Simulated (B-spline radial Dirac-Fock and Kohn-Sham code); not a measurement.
Z = 106 (seaborgium), transition energy 50 keV. Method: a Dirac-Hartree-Slater potential of the neutral atom with a Latter tail (no hole, which puts coefficients of high multipoles low close above an edge), finite nucleus with surface currents. Computed with a radial finite-basis atomic code. The K shell is not open to conversion at this energy. Subshells that would emit electrons below 1 keV are left out.

Task: A pure transition shows α(L) = 860, L1/L2 = 0.0444 and L1/L3 = 0.0651. What is its multipolarity?
A. E3
B. M4
C. M2
D. M1
E. E2
F. E1
G. M3
H. E4

Result: E. For comparison, α(L), L1/L2, L1/L3 are E1 0.776, 0.559, 0.572; E3 30000, 0.0198, 0.0312; E4 406000, 0.0121, 0.0156; M1 116, 6.40, 334; M2 4370, 16.2, 2.28; M3 219000, 21.6, 0.168; M4 6.17e+06, 22.0, 0.0347.
